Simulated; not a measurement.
`C#[C][GeH2][GaH2]`. Charge 0, multiplicity 1.

```xyz
9

C    -0.166   -1.207    2.187
C    -0.183   -1.043    0.991
Ge   -0.176   -0.633   -0.874
Ga    0.344    1.760   -0.885
H    -0.156   -1.373    3.240
H     0.876   -1.541   -1.534
H    -1.561   -1.010   -1.427
H    -0.817    2.812   -0.792
H     1.840    2.234   -0.907
```

(1) List the harmonic frequencies (cm⁻¹, unscaled) at PBE0-D4/def2-TZVP. (An estimate is asked.)

(2) Is this a minimum?

(3) Give the ideal-gas thermochemistry at 298.15 K and 1 bar (rigid rotor, harmonic oscillator; point group Cs, symmetry number 1).

## Answers

(1) Computed: 51, 56, 224, 244, 289, 314, 475, 507, 563, 682, 683, 705, 720, 760, 868, 1961, 1972, 2139, 2144, 2149, 3466.

(2) Yes, all 21 modes are real.

(3) Zero-point energy 125.4 kJ/mol; H(298) − E = 147.9 kJ/mol; entropy 371.9 J/(mol·K), of which translation 173.0, rotation 117.7, vibration 81.2; G(298) − E = 37.0 kJ/mol. Modes under 100 cm⁻¹ are hindered rotations or soft bends, so the harmonic entropy is rough.

Wall-clock times of runs on this molecule (9 atoms): PBE0-D4/def2-TZVP relaxation, 83 s; PBE0-D4/def2-TZVP vibrational analysis, 2 min. They ran on 4 threads of Arm Neoverse V2. The hosts were shared with other jobs. The program was a development build.
